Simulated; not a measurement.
Reactions of C3H8S2, SMILES `CCSSC`.

Calculated with an electronic-structure code (gas phase, PBE0-D4/def2-TZVP geometries, no zero-point term in ΔE). CCSD(T)/CBS adds triple-zeta CCSD(T) − MP2 to the extrapolated MP2 energy (def2 sets, frozen cores). Elements past krypton have def2 core potentials. For In outer-core shells are correlated without core-valence functions, which leaves a few kJ/mol of doubt a bond. Each species was taken in one conformer, which may not be the lowest.

| reaction | HF/CBS(def2) (kcal/mol) | CCSD(T)/CBS(def2) (kcal/mol) |
| --- | --- | --- |
| `CCSSC` + `C[NH][InH2]` → `C[N](C)[InH2]` + `CSSC` | 7.8 | 7.5 |
| `CCSSC` + `C=CCC` → `C=CCCCC` + `CSS` | 1.6 | 2.2 |
| `CCSSC` + `C=C(O)Cl` → `C=C(Cl)OC` + `CCSS` | 8.2 | 10.9 |
| `CCSSC` + `CC(N)F` → `CNC(C)F` + `CCSS` | 5.8 | 7.7 |
| `CCSSC` + `COC=O` → `CCC(=O)OC` + `CSS` | -8.3 | -4.9 |
| `CCSSC` + `B1N[SiH2]1` → `CN1B[SiH2]1` + `CSSC` | 4.6 | 6.3 |

Largest T1 diagnostic: 0.017, for `C[N](C)[InH2]`.

Wall-clock times of runs on species here: PBE0-D4/def2-TZVP vibrational analysis (13 runs), 44 s to 9.3 min each. They ran on 2 to 4 threads of various Arm Neoverse and Intel Xeon processors (where recorded), plus one NVIDIA H100 GPU for one of the runs. Some shared hosts and GPUs; development build.
